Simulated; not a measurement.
Values are calculated unless marked as measured or tabulated.
The einsteinium ion Es2+ inside a hard spherical wall (all orbitals vanish at R), configuration held at [Rn] 5f11 and not refilled when levels cross. Level of theory: scalar-relativistic Kohn-Sham, PBE, spin-polarised, spherical densities, finite nucleus; open shells are filled with parallel spins first (spin-orbit coupling, left out, can overturn this in heavy ions); Fermi nuclear charge, rms radius 5.85 fm (estimated from 0.836 A^(1/3) + 0.57 fm) (a radial shooting solver on a logarithmic mesh with Libxc functionals). Eigenvalues in eV for spin up, with the zero of energy where the potential of the charges vanishes at infinity; a dash marks a level that is unbound or too diffuse for the functional's potential to be trusted. A positive occupied level is held by the wall or, in an anion where self-interaction has pushed it up, behind a barrier. The pressure on the wall is -dE/dV.

R (bohr)  E (hartree)  kinetic (hartree)    e(5d)    e(6s)    e(6p)    e(5f)  e(7s, empty)  e(6d, empty)  pressure (GPa)
free      -33793.8667          41065.722  -146.78  -73.227  -39.564  -19.809       -15.653       -13.268               0
20        -33793.8667          41065.722  -146.78  -73.227  -39.564  -19.809       -15.653       -13.268        < 0.0001
15        -33793.8667          41065.722  -146.78  -73.227  -39.564  -19.809       -15.653       -13.268        < 0.0001
10        -33793.8667          41065.722  -146.78  -73.227  -39.564  -19.809       -15.652       -13.267        < 0.0001
5         -33793.8606          41065.780  -146.53  -73.026  -39.389  -19.586       -13.820       -12.424            1.31
3.5       -33793.6487          41067.366  -143.32  -70.466  -36.836  -16.636        -0.796        -6.365             103
3         -33793.1011          41070.821  -138.51  -66.672  -32.522  -12.170        15.935         1.576             507
2         -33782.5933          41121.157  -100.34  -30.018   15.678   25.970        159.81        74.113           19100

Run times: 8 timed runs behind this took 0.37 to 0.51 s of wall time each (median 0.46 s), on one thread (processor not recorded).
